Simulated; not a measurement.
Relaxation path of Zn(OH) (intended: SMILES [OH][Zn]) (every atom displaced at random, sigma 0.10 A). Level of theory: frozen-core MP2/def2-TZVP, unrestricted.

SMILES: [OH][Zn]
```xyz
3

Zn    -0.8402    -0.8114    -0.6976
O      0.3233    -0.1657     0.2465
H      0.5168     0.9770     0.4511
```
Charge 0, spin multiplicity 2.

Energy above the end point at the optimiser's evaluations (trial steps that it rejected included):

(evaluation, kcal/mol): (1, 26.59); (2, 4.44); (3, 1.36); (4, 0.27); (5, 0.15); (6, 0.00); (7, 0.00); (8, 0.00)

Distances along the way (Å):

| evaluation | O2–H3 | Zn1–O2 |
|---|---|---|
| 1 | 1.18 | 1.63 |
| 2 | 1.02 | 1.70 |
| 3 | 0.92 | 1.77 |
| 5 | 0.96 | 1.79 |
| 6 | 0.96 | 1.80 |
| 8 | 0.96 | 1.80 |

Outcome: the intended bonds are there; minimum (Cs). Frozen core orbitals: 6, fewer than the noble-gas cores hold. The multiplicity was held at 2; other spin states were not compared, and one may lie lower. <S²> of the reference = 0.75.
